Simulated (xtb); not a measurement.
xtb input (GFN-FF):

```bash
xtb mol.xyz --gfnff --opt tight --chrg 0 --uhf 1
```
mol.xyz:
```
3

In     0.77967046     0.38191911     0.25390237
I     -0.74758679     1.64310339    -1.66557149
I      0.02675938    -1.99619842     1.43083156
```

Output:

```
-----------------------------------------------------------
     |                   =====================                   |
     |                           x T B                           |
     |                   =====================                   |
     |                         S. Grimme                         |
     |          Mulliken Center for Theoretical Chemistry        |
     |                    University of Bonn                     |
      -----------------------------------------------------------

   xtb is free software: you can redistribute it and/or modify it under
   the terms of the GNU Lesser General Public License as published by
   the Free Software Foundation, either version 3 of the License, or
   (at your option) any later version.

   xtb is distributed in the hope that it will be useful,
   but WITHOUT ANY WARRANTY; without even the implied warranty of
   MERCHANTABILITY or FITNESS FOR A PARTICULAR PURPOSE.  See the
   GNU Lesser General Public License for more details.

   Cite this work as:
   * C. Bannwarth, E. Caldeweyher, S. Ehlert, A. Hansen, P. Pracht,
     J. Seibert, S. Spicher, S. Grimme, WIREs Comput. Mol. Sci., 2020, 11,
     e01493. DOI: 10.1002/wcms.1493

   for GFN2-xTB:
   * C. Bannwarth, S. Ehlert and S. Grimme., J. Chem. Theory Comput., 2019,
     15, 1652-1671. DOI: 10.1021/acs.jctc.8b01176
   for GFN1-xTB:
   * S. Grimme, C. Bannwarth, P. Shushkov, J. Chem. Theory Comput., 2017,
     13, 1989-2009. DOI: 10.1021/acs.jctc.7b00118
   for GFN0-xTB:
   * P. Pracht, E. Caldeweyher, S. Ehlert, S. Grimme, ChemRxiv, 2019, preprint.
     DOI: 10.26434/chemrxiv.8326202.v1
   for GFN-FF:
   * S. Spicher and S. Grimme, Angew. Chem. Int. Ed., 2020, 59, 15665-15673.
     DOI: 10.1002/anie.202004239

   for ALPB and GBSA implicit solvation:
   * S. Ehlert, M. Stahn, S. Spicher, S. Grimme, J. Chem. Theory Comput.,
     2021, 17, 4250-4261. DOI: 10.1021/acs.jctc.1c00471

   for ddCOSMO and CPCM-X implicit solvation:
   * M. Stahn, S. Ehlert, S. Grimme, J. Phys. Chem. A,
     2023, XX, XXXX-XXXX. DOI: 10.1021/acs.jpca.3c04382

   for DFT-D4:
   * E. Caldeweyher, C. Bannwarth and S. Grimme, J. Chem. Phys., 2017,
     147, 034112. DOI: 10.1063/1.4993215
   * E. Caldeweyher, S. Ehlert, A. Hansen, H. Neugebauer, S. Spicher,
     C. Bannwarth and S. Grimme, J. Chem. Phys., 2019, 150, 154122.
     DOI: 10.1063/1.5090222
   * E. Caldeweyher, J.-M. Mewes, S. Ehlert and S. Grimme, Phys. Chem. Chem. Phys.
     2020, 22, 8499-8512. DOI: 10.1039/D0CP00502A

   for sTDA-xTB:
   * S. Grimme and C. Bannwarth, J. Chem. Phys., 2016, 145, 054103.
     DOI: 10.1063/1.4959605

   in the mass-spec context:
   * V. Asgeirsson, C. Bauer and S. Grimme, Chem. Sci., 2017, 8, 4879.
[...]
     iter. time                 ...        0 min,  0.000 sec
 * total energy  :    -0.1003674 Eh     change       -0.9620276E-06 Eh
   gradient norm :     0.0005033 Eh/α   predicted    -0.1458190E-05 (  51.57%)
   displ. norm   :     0.0131233 α      lambda       -0.1907232E-05
   maximum displ.:     0.0114430 α      in ANC's #2, #1, #3, ...

   *** GEOMETRY OPTIMIZATION CONVERGED AFTER 24 ITERATIONS ***

------------------------------------------------------------------------
 total energy gain   :        -0.0026848 Eh       -1.6847 kcal/mol
 total RMSD          :         1.1323235 a0        0.5992 Å
 total power (kW/mol):        -0.2937034 (step)-2851.2324 (real)
------------------------------------------------------------------------

 ANCopt (total)                0 d,  0 h,  0 min,  0.002 sec
 optimizer setup                ...        0 min,  0.000 sec (  3.271%)
 model hessian                  ...        0 min,  0.000 sec (  4.624%)
 ANC generation                 ...        0 min,  0.000 sec (  6.091%)
 coordinate transformation      ...        0 min,  0.000 sec (  2.715%)
 single point calculation       ...        0 min,  0.001 sec ( 21.771%)
 optimization log               ...        0 min,  0.000 sec ( 18.156%)
 hessian update                 ...        0 min,  0.000 sec (  2.029%)
 rational function              ...        0 min,  0.000 sec ( 15.404%)

================
 final structure:
================
3
 xtb: 6.7.1 (edcfbbe)
In           0.09403760814991        0.04655614402439        0.03027536521171
I           -0.44519962568785        2.00122038007881       -1.71572423840562
I            0.41000506753795       -2.01895244410320        1.70461131319392

 Bond Distances (Angstroems)
 ---------------------------
In1-I2=2.6758        In1-I3=2.6776        I2-In1=2.6758        I3-In1=2.6776
 I  In Rav=2.6767 sigma=0.0009  Rmin=2.6758  Rmax=2.6776     2

 selected bond angles (degree)
 --------------------
I3-In1-I2=174.45

 selected dihedral angles (degree)
 ---------------------------------

           -------------------------------------------------
          |                Final Singlepoint                |
           -------------------------------------------------
         :::::::::::::::::::::::::::::::::::::::::::::::::::::
         ::                     SUMMARY                     ::
         :::::::::::::::::::::::::::::::::::::::::::::::::::::
         :: total energy              -0.100367446921 Eh    ::
         :: gradient norm              0.000503260561 Eh/a0 ::
         ::.................................................::
         :: bond energy               -0.121419107093 Eh    ::
         :: angle energy               0.000004943921 Eh    ::
         :: torsion energy             0.000000000000 Eh    ::
         :: repulsion energy           0.026306927452 Eh    ::
         :: electrostat energy        -0.003594155647 Eh    ::
         :: dispersion energy         -0.001666055555 Eh    ::
         :: HB energy                  0.000000000000 Eh    ::
         :: XB energy                  0.000000000000 Eh    ::
         :: bonded atm energy          0.000000000000 Eh    ::
         :: external energy            0.000000000000 Eh    ::
         :: add. restraining           0.000000000000 Eh    ::
         :: total charge               0.000000000000 e     ::
         :::::::::::::::::::::::::::::::::::::::::::::::::::::

           -------------------------------------------------
          |                Property Printout                |
           -------------------------------------------------

molecular dipole:
                 x           y           z       tot (Debye)
 q only:        0.026       0.013       0.008       0.075
           -------------------------------------------------
          |                Geometry Summary                 |
           -------------------------------------------------

      molecular mass/u    :      368.6270304
   center of mass at/Å    :        0.0171742       0.0083966       0.0056043
  moments of inertia/u·Å² :        0.1329477E+01   0.1814218E+04   0.1815547E+04
rotational constants/cm⁻¹ :        0.1267990E+02   0.9291956E-02   0.9285152E-02

 * 2 selected distances

     #   Z          #   Z                                           value/Å
     1  49 In       2  53 I                                       2.6758186 (min)
     1  49 In       3  53 I                                       2.6776040 (max)

 * 1 distinct bonds (by element types)

   Z      Z             #   av. dist./Å        max./Å        min./Å
  49 In  53 I           2     2.6767113     2.6776040     2.6758186

optimized geometry written to: xtbopt.xyz

           -------------------------------------------------
          | TOTAL ENERGY               -0.100367446921 Eh   |
          | GRADIENT NORM               0.000503260561 Eh/α |
           -------------------------------------------------
########################################################################
[WARNING] Runtime exception occurred
-1- gfnff_setup: Could not read topology file.
########################################################################

------------------------------------------------------------------------
------------------------------------------------------------------------
 total:
 SCF:
 ANC optimizer:
Note: The following floating-point exceptions are signalling: IEEE_UNDERFLOW_FLAG IEEE_DENORMAL
normal termination of xtb
```
